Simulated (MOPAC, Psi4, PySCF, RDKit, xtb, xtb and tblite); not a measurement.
Two geometries of SMILES C#CCCS, relaxed at GFN2-xTB with one dihedral held; other torsions can differ between them too.

Structure A

```
11

C      2.2516    -0.2232    -0.4127
C      1.0788    -0.4618    -0.4117
C     -0.3426    -0.7383    -0.3850
C     -1.1073     0.0339     0.7010
S     -0.4021     1.6638     1.1385
H      3.2784    -0.0118    -0.4399
H     -0.7425    -0.4674    -1.3678
H     -0.5023    -1.8097    -0.2363
H     -2.1264     0.2413     0.3806
H     -1.1405    -0.5420     1.6275
H      0.7972     1.2040     1.4831
```

Structure B

```
11

C      2.2005    -0.1392    -0.3800
C      1.0390    -0.4253    -0.3979
C     -0.3751    -0.7416    -0.3967
C     -1.0960     0.0663     0.6787
S     -2.8861    -0.2960     0.7225
H      3.2226     0.0958    -0.3766
H     -0.7937    -0.5107    -1.3816
H     -0.5103    -1.8104    -0.2091
H     -0.7286    -0.1946     1.6710
H     -0.9669     1.1377     0.5230
H     -3.1506     0.1510    -0.5046
```

Q: Which is lower in energy at the level Psi4 with DF-MP2 (frozen core)/cc-pVTZ // GFN2-xTB, and by how much?

A: B is lower, by 12.77 kJ/mol (dihedral C2–C3–C4–S5: 30° in A, 180° in B).

E(B) − E(A) in kJ/mol at the other levels, on the same two geometries: GFN2-xTB (xtb and tblite) -9.81; MMFF94 // GFN2-xTB (RDKit) -20.59; B3LYP/def2-TZVP // GFN2-xTB (Psi4) -16.47; B3LYP-D3(BJ)/def2-TZVP // GFN2-xTB (Psi4) -13.17; PBE/def2-TZVP // GFN2-xTB (Psi4) -13.90; PBE-D3(BJ)/def2-TZVP // GFN2-xTB (Psi4) -12.16; wB97X-D/def2-TZVP // GFN2-xTB (Psi4) -14.25; HF/cc-pVTZ // GFN2-xTB (Psi4) -21.51; UFF // GFN2-xTB (RDKit) -25.76; PM3, restricted, heats of formation // GFN2-xTB (MOPAC) -14.17; PM6, restricted, heats of formation // GFN2-xTB (MOPAC) -6.65; GFN1-xTB // GFN2-xTB (xtb) -8.56; restricted B3LYP/6-31G*, spherical d // GFN2-xTB (PySCF) -15.64; restricted Hartree-Fock/6-31G*, spherical d // GFN2-xTB (PySCF) -20.64; restricted M06-2X/6-31G*, spherical d // GFN2-xTB (PySCF) -12.35; restricted MP2 (frozen core)/6-31G*, spherical d // GFN2-xTB (PySCF) -14.80.
